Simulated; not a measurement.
Reactions of CH$_{5}$FOSSi, SMILES `C[Si](O)(F)S`.

Calculated with an electronic-structure code (gas phase, PBE0-D4/def2-TZVP geometries, no zero-point term in ΔE). CCSD(T)/CBS is the MP2 limit (def2-TZVPP, def2-QZVPP) plus CCSD(T) − MP2 in def2-TZVPP, frozen cores. This one scheme is used for every species. DFT in def2-TZVPP. For Ge outer-core shells are correlated without core-valence functions, which leaves a few kJ/mol of doubt a bond. Scalar relativity is left out up to krypton. One conformer a species, not always the lowest. Close contacts that the SMILES don't draw, and that count in the energies: S···B 2.10 Å in `B[Si](C)(F)S`.

```tsv
reaction	B2PLYP (kJ/mol)	MP2/CBS(def2) (kJ/mol)	PBE0-D4 (kJ/mol)	ωB97X-V (kJ/mol)	CCSD(T)/CBS(def2) (kJ/mol)
`C[Si](O)(F)S` → `CO[SiH](F)S`	105	117	111	105	111
`C[Si](O)(F)S` + `[SiH3]B1B[SiH2]1` → `C[Si](O)([SiH3])S` + `FB1B[SiH2]1`	47	68	38	46	57
`C[Si](O)(F)S` + `BBO` → `B[Si](C)(F)S` + `OBO`	-34	-41	-57	-33	-34
`C[Si](O)(F)S` + `[CH3][GeH]([NH2])[F]` → `C[Si](O)(F)F` + `[CH3][GeH]([NH2])[SH]`	-70	-73	-67	-64	-73
`C[Si](O)(F)S` + NH₃ → `C[Si](N)(O)S` + H–F	95	84	86	93	87
```

Largest T1 diagnostic: 0.016, for `FB1B[SiH2]1`.

Wall times of runs on species here (2 to 13 atoms): PBE0-D4/def2-TZVPP single point (14 runs), 0.15 to 7 s each; CCSD(T)/def2-TZVPP single point (14 runs), 0.25 s to 4.6 min each. They ran on 2 to 4 threads of various AMD EPYC, Arm Neoverse and Intel Xeon processors (where recorded). Some hosts were shared with other jobs. The program was a development build.
